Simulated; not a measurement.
Kinetic energies: the exact non-interacting value of the Kohn-Sham orbitals and orbital-free approximations, as 100 (|E| - |E exact|)/|E exact|, negative where the magnitude is too small. Species: Ga3+ [Ar] 3d10; S4+ [Ne] 3s2; B+ [He] 2s2; Am+ [Rn] 5f7 7s1. Method: non-relativistic Kohn-Sham, LDA (Slater exchange, Perdew-Wang correlation), spin-polarised, spherical densities, point nucleus; computed with a radial shooting solver on a logarithmic mesh with Libxc functionals. Every spin shell is full or empty, so the densities are truly spherical. Functionals are evaluated on that one density, not self-consistently.

functional          Ga3+      S4+       B+      Am+
exact (hartree)  1917.82  391.751  23.8770  27682.3
Thomas-Fermi       -6.27    -7.34   -10.39    -4.35
von Weizsacker    -51.21   -38.46    -8.33   -66.61
TF + vW/5          +3.49    +4.97    +7.94    +2.32
revAPBEK           +0.23    +0.68    +0.62    +0.18
Perdew 92          -0.84    -0.49    -0.18    -0.64
Thakkar            -0.55    -0.02    +0.02    -0.81
Pearson            -1.27    -1.59    -4.41    -0.78
DePristo-Kress     -0.19    +0.07    -1.63    -0.19
Ernzerhof          -0.47    +0.15    +1.81    -0.45

Cost: 4 timed runs behind this needed 0.13 to 0.48 s of wall time each, on one thread of Arm Neoverse N1. The hosts were shared with other jobs.
